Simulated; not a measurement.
The numbers below are computed, except where a source is named.
All-electron atom: neutral thorium in [Hg] 6p4 6d4 7s2 (not the ground configuration). Level of theory: scalar-relativistic Kohn-Sham, PBE, spin-unpolarised, spherical densities, point nucleus (a radial shooting solver on a logarithmic mesh with Libxc functionals).

Radial electron density D(r) = 4 pi r^2 rho(r):

r (bohr),D(r) (e/bohr)
0.002932,70.41
0.00344,81.60
0.00407,93.65
0.004814,105.3
0.005649,115.2
0.006683,123.3
0.007905,128.1
0.009277,129.1
0.01097,126.4
0.01298,121.1
0.01523,116.0
0.01802,113.5
0.02132,117.5
0.02502,128.6
0.02959,146.3
0.03501,164.4
0.04108,174.8
0.0486,172.9
0.05749,159.0
0.06746,144.0
0.0798,139.0
0.0944,149.9
0.1108,164.8
0.131,165.8
0.155,143.4
0.1819,114.6
0.2152,100.9
0.2546,109.9
0.2987,119.6
0.3534,108.8
0.418,79.51
0.4906,53.51
0.5803,40.40
0.6865,36.37
0.8056,31.44
0.9529,22.93
1.127,14.94
1.323,10.26
1.565,7.703
1.851,5.972
2.172,4.534
2.57,3.321
3.04,2.414
3.567,1.703
4.22,1.048
4.992,0.5387
5.858,0.2347
6.929,0.07820
8.197,0.01981
9.619,0.003950
11.38,0.0005049

D(r) has 4 maxima, at r = 0.00891, 0.0438, 0.122, 0.304 bohr, and minima at 0.0179, 0.0773, 0.217 bohr, inside which lie 1.85, 10.88, 30.17 electrons.

Timing: the calculation behind this needed 0.21 s of wall time on one thread of Intel Xeon Platinum 8488C. The host was shared, so the time is rough.
